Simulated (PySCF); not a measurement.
Species: C₅H₄O₃.
Numbering: `[O:1]=[C:2]([OH:3])[c:4]1[cH:5][cH:6][cH:7][o:8]1`

Geometry (GFN2-xTB, Å), atoms numbered from 1 in this order:
```
atom  x, y, z in Å
O1     2.3000    1.2293   -0.4260
C2     1.7416    0.2136   -0.0907
O3     2.4013   -0.8980    0.2623
C4     0.2916    0.0590   -0.0247
C5    -0.6944    0.9757   -0.3096
C6    -1.9152    0.3145   -0.0823
C7    -1.5845   -0.9486    0.3217
O8    -0.2636   -1.1107    0.3594
H9     3.3570   -0.7461    0.2021
H10   -0.5394    1.9826   -0.6371
H11   -2.9004    0.7157   -0.2003
H12   -2.1927   -1.7875    0.5990
```

NICS is the negative of the GIAO shielding at a point without a nucleus: at the ring centre (0) and 1 Å above and below it (1); zz is the component along the ring normal. Level: GIAO PBE0/pcSseg-1 (PySCF, non-relativistic, gas phase) on the GFN2-xTB geometry, one conformer.

Ring bond lengths (Å), with Mayer bond orders in brackets: C4–C5 1.376 (1.48), C5–C6 1.407 (1.30), C6–C7 1.367 (1.55), C7–O8 1.331 (1.14), O8–C4 1.350 (1.03).

Problem. Give the NICS values of each ring in ppm.

Solution. 
| ring | type | NICS(0) | NICS(1), two faces | NICS(1)zz, two faces | rms pucker (Å) | centre to ring atoms, mean (Å) |
| --- | --- | --- | --- | --- | --- | --- |
| C4–C5–C6–C7–O8 | 5-membered ring with O; formal bonds all aromatic | -11.8 | -10.6 / -10.6 | -26.6 / -26.6 | 0.00 | 1.16 |

Problem. What can be read from them?

Solution. 
- C4–C5–C6–C7–O8: mean NICS(1)zz -26.6 ppm, shielded, aromatic by this magnetic criterion (flat ring, no four-coordinate atom).

Problem. How equal are the bonds by HOMA? Use HOMA with the parameters of Krygowski (1993).

Solution. 
- C4–C5–C6–C7–O8: HOMA 0.58; the largest term is that of O8–C4, α(R − Ropt)² = 1.15.

Problem. At the first NICS(1) probe listed for ring C4–C5–C6–C7–O8, 1 Å off the ring, what do the in-plane components average?

Solution. The isotropic value is a third of the trace: (3 × -10.6 − (-26.6))/2 = -2.6 ppm.

Problem. Give the inner angles of the rings and the Hirshfeld charges of the ring atoms.

Solution. 
- C4–C5–C6–C7–O8: C4 110.0° (+0.033 e), C5 106.0° (-0.058 e), C6 105.8° (-0.081 e), C7 111.2° (+0.030 e), O8 107.1° (-0.049 e); sum 540.0° against 540° for a flat convex ring.

Problem. How shielded are the nuclei of the rings and their hydrogens (means over atoms taken as equivalent)?

Solution. 
```
atoms                        environment  σ isotropic (ppm)
   C4        substituted aromatic carbon               36.9
   C5                 aromatic CH carbon               57.3
   C6                 aromatic CH carbon               67.8
   C7  aromatic CH next to a ring oxygen               35.6
   O8                  furan-type oxygen               28.0
  H10                  aromatic hydrogen              23.93
  H11                  aromatic hydrogen              24.87
  H12                  aromatic hydrogen              24.09
```

Cost: the PBE0/pcSseg-1 NMR shielding run behind this (12 atoms in its input) took 12 s of wall time on one thread (processor not recorded).
